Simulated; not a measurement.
Reactions of CH₃BClF (`FCBCl`).

Gas-phase electronic energies from the program, PBE0-D4/def2-TZVP geometries. CCSD(T)/CBS adds triple-zeta CCSD(T) − MP2 to the extrapolated MP2 energy (def2 sets, frozen cores). This one scheme is used for every species. DFT in def2-TZVPP. def2 core potentials past Kr. For Ge, I, Sn outer-core shells are correlated without core-valence functions, which leaves a few kJ/mol of doubt a bond. Scalar relativity is left out up to krypton. Each species was taken in one conformer, which may not be the lowest.

```csv
reaction,CCSD(T)/CBS(def2) (kJ/mol)
`FCBCl` + BH₃ → `BBCl` + `CF`,6
`FCBCl` + `[SnH3][I]` → `FCBI` + `[Cl][SnH3]`,?
`FCBCl` + `[AlH2][GeH3]` → `FC[BH][GeH2][AlH2]` + HCl,87
`FCBCl` + `OCN[SiH3]` → `[SiH3]NCBCl` + `OCF`,?
`FCBCl` + `[CH3][Al]([OH])[C](=N)N` → `N=C(N)BCl` + `[CH3][Al]([OH])[CH2]F`,16
`FCBCl` + `BOCN` → `NB(Cl)CF` + `BOC`,?
`FCBCl` + `F[SiH](F)F` → `F[Si](F)(F)BCl` + `CF`,28
`FCBCl` + NH₃ → `NBCl` + `CF`,-136
`FCBCl` + CH₄ → `CBCF` + HCl,93
`FCBCl` + `CC(C)(O)F` → `CC(O)(F)BCl` + `CCF`,25
```

Task: Fill in the missing values. (An estimate is asked.)

Result: The calculation gave: `FCBCl` + `[SnH3][I]` → `FCBI` + `[Cl][SnH3]`: +43.6 kJ/mol; `FCBCl` + `OCN[SiH3]` → `[SiH3]NCBCl` + `OCF`: -12.2 kJ/mol; `FCBCl` + `BOCN` → `NB(Cl)CF` + `BOC`: -165.5 kJ/mol.

Largest T1 diagnostic: 0.014, for `N=C(N)BCl`.

Wall-clock times of runs on species here (2 to 13 atoms): PBE0-D4/def2-TZVPP single point (28 runs), 0.2 to 4.7 s each; PBE0-D4/def2-TZVP vibrational analysis (24 runs), 1.5 s to 4.2 min each. They ran on 2 to 4 threads of various AMD EPYC, Arm Neoverse and Intel Xeon processors (where recorded). Some hosts were shared, so the times are rough. The program was a development build.
